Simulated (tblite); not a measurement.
Compound: C₂H₁₀OSSi₂.
Atom-mapped SMILES: `[CH3:1][CH2:2][Si@@H:3]([OH:4])[S:5][SiH3:6]` (hydrogens: H7, H8, H9 on C1; H10, H11 on C2; H12 on Si3; H13 on O4; H14, H15, H16 on Si6)

Computed with GFN2-xTB (tblite), gas phase: L-BFGS steps from a force-field or distance-geometry start until the largest atomic force falls under 0.01 eV/Å.

Step 0: E = -550.5401 eV
```
atom  x, y, z in Å  |  force x, y, z in eV/Å
C1     -2.5275    0.1574    0.6520   -0.913  -0.751   0.361
C2     -1.3521    0.4894   -0.2223    0.314   0.737  -0.030
Si3     0.0490   -0.7268    0.0566   -0.133  -1.485  -0.186
O4     -0.4148   -2.2705   -0.4835   -0.516   0.803   2.101
S5      1.7019   -0.0267   -1.0918    0.356  -0.102  -0.443
Si6     3.2628    0.7849    0.1230    0.468   0.547   0.385
H7     -3.4532    0.5711    0.1988    0.477  -0.116   0.735
H8     -2.3798    0.4778    1.7046   -0.270  -0.062  -0.780
H9     -2.6307   -0.9466    0.6608   -0.314   0.544   0.128
H10    -0.9888    1.4911    0.0465   -0.159  -0.068  -0.347
H11    -1.7015    0.5137   -1.2600    0.346   0.015   0.097
H12     0.4227   -0.8199    1.4789   -0.006   0.002  -0.226
H13    -0.9888   -2.7012    0.2182    1.033   0.538  -1.530
H14     3.4928    0.0034    1.3413   -0.228   0.025  -0.103
H15     2.9672    2.2048    0.4471   -0.099  -0.466  -0.046
H16     4.5332    0.8070   -0.6141   -0.356  -0.158  -0.114
```

Q: Estimate the geometry and energy of step 1. (The exact step hangs on the optimiser's Hessian estimate; all steps are aligned on step 0, rigid shifts and turns removed.)

A: E = -550.7011 eV, largest force 1.094 eV/Å
```
atom  x, y, z in Å  |  force x, y, z in eV/Å
C1     -2.5405    0.1467    0.6572   -0.077  -0.146  -0.037
C2     -1.3477    0.4999   -0.2227   -0.010  -0.077   0.181
Si3     0.0471   -0.7480    0.0540   -0.036  -0.480  -0.044
O4     -0.4222   -2.2590   -0.4535    0.317   0.885   0.559
S5      1.7070   -0.0281   -1.0981    0.325  -0.128  -0.239
Si6     3.2695    0.7927    0.1285    0.234   0.280   0.220
H7     -3.4464    0.5694    0.2093    0.108  -0.012   0.534
H8     -2.3836    0.4769    1.6934   -0.249  -0.025  -0.448
H9     -2.6352   -0.9388    0.6626   -0.342   0.044   0.113
H10    -0.9911    1.4901    0.0415   -0.053   0.230  -0.206
H11    -1.6966    0.5139   -1.2586    0.307   0.041   0.044
H12     0.4226   -0.8198    1.4757    0.017  -0.002  -0.189
H13    -0.9740   -2.6935    0.1964    0.029  -0.207  -0.287
H14     3.4895    0.0038    1.3398   -0.203   0.004  -0.050
H15     2.9658    2.1981    0.4464   -0.126  -0.265   0.002
H16     4.5281    0.8047   -0.6157   -0.240  -0.141  -0.154
```

The energy changes by -0.1610 eV. The first-order estimate −F·Δx gives -0.2444 eV and the mean of the old and new forces, exact on a quadratic surface, -0.1581 eV. The step makes an angle of 0° with the force vector and moves no atom by more than 0.033 Å.

The cost below is that of the whole relaxation. Hardware: Intel Xeon at 2.50 GHz, one thread (shared host). Cost: 6.4 s.
